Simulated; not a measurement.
Gas-phase reaction R1 → P1 + P2, each structure at its B3LYP-D3(BJ)/def2-TZVP stationary point, reached from a drawn start (curvature not checked).
R1, F4W (SMILES [F][W]([F])([F])[F]) (charge 0, multiplicity 3):
| atom | x (Å) | y (Å) | z (Å) |
|---|---|---|---|
| W | -0.0001 | 0.0000 | 0.1075 |
| F | 1.0576 | 1.0297 | 1.2467 |
| F | 0.8811 | -0.9016 | -1.2969 |
| F | -0.8769 | 0.9041 | -1.2980 |
| F | -1.0618 | -1.0322 | 1.2408 |
P1, F3W (SMILES [F][W]([F])[F]) (charge 0, multiplicity 4):
```xyz
4

W      0.000     0.000     0.000
F      1.878    -0.010    -0.010
F     -0.930     1.631    -0.001
F     -0.947    -1.621     0.011
```
P2: F atom, charge 0, multiplicity 2.

| level | reaction energy (kcal/mol) | cost |
|---|---|---|
| HF/def2-TZVPP | 62.88 | - |
| HF/def2-QZVPP | 63.27 | - |
| SVWN5/def2-TZVPP | 140.66 | ×0.6 |
| PBE/def2-TZVPP | 118.91 | ×1 |
| BLYP/def2-TZVPP | 117.49 | ×0.9 |
| revPBE/def2-TZVPP | 111.89 | ×0.9 |
| B97M-V/def2-TZVPP | 115.24 | ×3 |
| wB97X-V/def2-TZVPP | 115.28 | ×3 |
| B2PLYP/def2-TZVPP | 112.30 | ×2 |
| MP2/def2-QZVPP | 116.79 | ×4 |
| MP2/CBS(def2-TZVPP, def2-QZVPP) | 117.99 | - |
| SCS-MP2/def2-SVP | 106.41 | - |
| SCS-MP2/def2-QZVPP | 117.33 | - |
| MP2/CBS(def2-TZVPP, def2-QZVPP) + ΔCCSD(T)/def2-TZVPP | 110.89 | ×70 |

P less R. No zero-point or thermal terms; open shells are unrestricted; no spin–orbit coupling. The spin states of the d-block species are the ones drawn and need not be the lowest.

Frozen-core correlation throughout. CBS(a, b) extrapolates the correlation energy as X⁻³ and adds the Hartree–Fock energy of set b.

Run with an electronic-structure code (Gaussian basis) for Hartree–Fock, density functionals and correlated methods. No computed number here is a measurement. Elements past Kr take the def2 small-core potentials, without spin–orbit coupling.

Costs are rough ratios of core time to PBE/def2-TZVPP (about 19 s over the structures, on one shared machine); a dash marks a level with no comparable run of its own.

The program is a quantum-chemistry and plane-wave code.
